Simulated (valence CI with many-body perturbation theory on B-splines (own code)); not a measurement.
Ac⁸²⁺: key properties

Method: valence CI with perturbative core correlation (CI+MBPT): five valence electrons over a frozen Dirac-Fock core [He], radial functions for each j: 9 s, 9 p, 8 d, 6 f, 3 g, 1 h, with the one-electron correlation potential Σ1 (screened to all orders), the two-electron term Σ2, the three-electron term Σ3, Breit, model QED; selected single and double excitations, second order for the rest, scaled by the run's own slope (own B-spline code, finite nucleus).

No measured spectrum was set against this ion. As an estimate, large intervals hold to a few tenths of a per cent, small ones and those within an open d or f shell to about a per cent. Among the levels kept, up to 2700 cm⁻¹ of a level comes from second order outside the variational space, and about a tenth of that is noise between levels of different J, which matters for small intervals.

Levels are named by their leading jj configuration (3d3/2^4 stands for four electrons in 3d with j = 3/2), which in mixed levels can hold well under half, so a name can repeat and another be missing.

Rates and lifetimes use the calculated energies. Strong lines usually hold to 10 to 20 %, long lifetimes can be off by a factor of two.

(1) What is the ground level?

(2) What is the ionisation energy?

(3) What are the static dipole polarisabilities of the lowest levels?

(4) How well does LS coupling describe the low levels?

(5) Where does the other parity begin?

(6) Among levels below 139200 × 10³ cm⁻¹, which E1 lines absorb most strongly from the ground level?

(7) Name the longest-lived excited levels whose lifetime is computed, and their main decay.

Results:

(1) (2s^2 2p1/2^2 2p3/2) J=3/2, composition 49 % 2s2 2p3 2P° + 28 % 2s2 2p3 2D° + 23 % 2s2 2p3 4S°, g = 1.288.

(2) 24758 eV; NIST lists 24760 ± 170 eV (theoretical).

(3) (2s^2 2p1/2^2 2p3/2) J=3/2 2.23e-05 (tensor 3.9e-06) bohr³, of which the core gives 8.67e-08.

(4) Among the lowest 20 levels the leading LS term, summed over configurations, holds 64 % on average. For single configurations the figures are 64 % in LS and 100 % in jj coupling. Terms mix most in the J = 3/2 level at 111470 × 10³ cm⁻¹, where the leading one holds 36 %.

(5) At (2s 2p1/2^2 2p3/2^2) J=5/2, 30810 × 10³ cm⁻¹.

(6) to (2s^2 2p1/2^2 3d5/2) J=5/2 at 0.08742 nm, f = 0.545; to (2s 2p1/2^2 2p3/2^2) J=3/2 at 0.3131 nm, f = 0.190; to (2s 2p1/2^2 2p3/2 3p1/2) J=5/2 at 0.07458 nm, f = 0.144.

(7) (2s^2 2p1/2 2p3/2^2) J=5/2 at 27182 × 10³ cm⁻¹ lives 16.9 ps, mostly by M1 to (2s^2 2p1/2^2 2p3/2) J=3/2; (2s^2 2p1/2 2p3/2^2) J=1/2 at 27774 × 10³ cm⁻¹ lives 5.63 ps, mostly by M1 to (2s^2 2p1/2^2 2p3/2) J=3/2.

The calculation behind this took 30 s (wall time) on one thread of Arm Neoverse V1. The host was shared, so the time is rough.
